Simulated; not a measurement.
CH7FGeSi, SMILES `F[SiH2][CH2][GeH3]` at its PBE0-D4/def2-TZVP geometry, where that method's forces vanish. The species carries charge 0 and has multiplicity 1.

```xyz
11

F     0.0447   -2.1532   -2.0217
Si    0.6052   -1.1848   -0.8724
C    -0.7175   -0.0177   -0.3192
Ge   -0.1412    1.2156    1.0964
H     1.0552   -2.0469    0.2490
H     1.7601   -0.4471   -1.4426
H    -1.5756   -0.5816    0.0582
H    -1.0613    0.5829   -1.1664
H    -1.3124    2.1308    1.4872
H     1.0295    2.0794    0.5985
H     0.3134    0.4226    2.3330
```

What forces (eV/Å) does B3LYP-D4/def2-TZVPP give on these atoms? (Estimate.)

The calculation gave: 
```
F1  -0.066 -0.123 -0.144
Si2  0.219  0.026  0.115
C3  -0.139 -0.085 -0.138
Ge4  0.027  0.149  0.153
H5  -0.024  0.058 -0.069
H6  -0.070 -0.046  0.042
H7   0.042  0.047 -0.030
H8   0.004 -0.037  0.059
H9   0.002  0.007  0.007
H10  0.003  0.001  0.003
H11  0.003  0.002  0.002
```

B3LYP here is the variant with VWN-RPA as its local correlation; programs differ in this.

Wall times of runs on this molecule (11 atoms): PBE0-D4/def2-TZVPP single point, 2.7 s; B3LYP-D4/def2-TZVPP single point, 4.1 s; PBE0-D4/def2-TZVP relaxation, 17 s; PBE0-D4/def2-TZVP vibrational analysis, 2.2 min. They ran on 4 threads (processor not recorded). The program was a development build.
